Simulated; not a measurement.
Calculated with an electronic-structure code (gas phase, PBE0-D4/def2-TZVP geometries, no zero-point term in ΔE). CCSD(T)/CBS adds triple-zeta CCSD(T) − MP2 to the extrapolated MP2 energy (def2 sets, frozen cores). This one scheme is used for every species. Functionals use def2-TZVPP. Elements past krypton have def2 core potentials. For Sn outer-core shells are correlated without core-valence functions, which leaves a few kJ/mol of doubt a bond. Each species was taken in one conformer, which may not be the lowest.

Reaction (ligand exchange at the Sn–C bond): `C#C[CH](Cl)[SnH3]` + `OCO` → `OC[O][SnH3]` + `C#CCCl`

CCSD(T)/CBS gives -23.2 kJ/mol.

Problem. Another level gave -20.9 kJ/mol. Which?
A. PBE0/def2-TZVPP
B. HF/def2-TZVPP
C. MP2/def2-TZVPP
D. r2SCAN/def2-TZVPP

Solution. A. PBE0 -20.9, HF/def2-TZVPP -40.9, r2SCAN -25.5, MP2/def2-TZVPP -15.9 kJ/mol.

Largest T1 diagnostic among the species: 0.013.

The D4 term adds +5.8 kJ/mol with B3LYP and +3.1 kJ/mol with PBE0; it sums over pairs of atoms, weighted by their polarisabilities, and B3LYP, whose exchange is more repulsive, gets the larger term. In def2-TZVPP, CCSD(T) changes the Hartree–Fock value by +20.1 kJ/mol (the triples alone add +2.3 kJ/mol) and MP2 changes it by +25.0 kJ/mol.

B3LYP here is the variant with VWN-RPA as its local correlation; programs differ in this.

CCSD(T)/CBS has its own doubt, a few kJ/mol and more with outer-core shells, so smaller differences from it don't rank the levels.

Wall-clock times of runs on species here (7 to 10 atoms): PBE0-D4/def2-TZVPP single point (4 runs), 1 to 2.9 s each; CCSD(T)/def2-TZVPP single point (4 runs), 12 s to 3.1 min each. They ran on 2 to 4 threads of various AMD EPYC, Arm Neoverse and Intel Xeon processors. The hosts were shared with other jobs. The program was a development build.
